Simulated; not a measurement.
Values are calculated unless marked as measured or tabulated.
All-electron atom: Es+ in [Rn] 5f9 7s1 7p2 (not the ground configuration). Code: a radial shooting solver on a logarithmic mesh with Libxc functionals. Model: scalar-relativistic Kohn-Sham, BLYP, spin-polarised, spherical densities, finite nucleus; open shells are filled with parallel spins first (spin-orbit coupling, left out, can overturn this in heavy ions); Fermi nuclear charge, rms radius 5.85 fm (estimated from 0.836 A^(1/3) + 0.57 fm).

Normalised radial functions P(r) = r R(r), r in bohr:

| r | 5f down |
|---|---|
| 0.002538 | 0.0000 |
| 0.002979 | 0.0000 |
| 0.003496 | 0.0000 |
| 0.004102 | 0.0000 |
| 0.004814 | 0.0000 |
| 0.005649 | 0.0000 |
| 0.006682 | 0.0001 |
| 0.007842 | 0.0001 |
| 0.009203 | 0.0002 |
| 0.0108 | 0.0003 |
| 0.01267 | 0.0005 |
| 0.01487 | 0.0009 |
| 0.01745 | 0.0016 |
| 0.02048 | 0.0028 |
| 0.02403 | 0.0047 |
| 0.0282 | 0.0080 |
| 0.0331 | 0.0134 |
| 0.03915 | 0.0226 |
| 0.04595 | 0.0364 |
| 0.05392 | 0.0573 |
| 0.06327 | 0.0880 |
| 0.07425 | 0.1311 |
| 0.08714 | 0.1887 |
| 0.1023 | 0.2610 |
| 0.12 | 0.3449 |
| 0.1408 | 0.4318 |
| 0.1653 | 0.5072 |
| 0.1955 | 0.5517 |
| 0.2294 | 0.5372 |
| 0.2692 | 0.4475 |
| 0.3159 | 0.2741 |
| 0.3707 | 0.0256 |
| 0.4351 | -0.2700 |
| 0.5105 | -0.5691 |
| 0.5991 | -0.8224 |
| 0.7031 | -0.9884 |
| 0.8251 | -1.0482 |
| 0.9682 | -1.0090 |
| 1.145 | -0.8893 |
| 1.344 | -0.7334 |
| 1.577 | -0.5657 |
| 1.851 | -0.4079 |
| 2.172 | -0.2740 |
| 2.549 | -0.1706 |
| 2.991 | -0.0974 |
| 3.51 | -0.0501 |
| 4.119 | -0.0229 |
| 4.834 | -0.0091 |
| 5.719 | -0.0029 |
| 6.711 | -0.0008 |
| 7.875 | -0.0002 |
| 9.242 | 0.0000 |
| 10.85 | 0.0000 |
| 12.73 | 0.0000 |

5f down: eigenvalue -24.129 eV, 1 radial node at r = 0.376 bohr, <r> = 1.07 bohr, 90 % of the charge inside 1.69 bohr.

Cost: the run behind this took 0.35 s of wall time on one thread (processor not recorded).
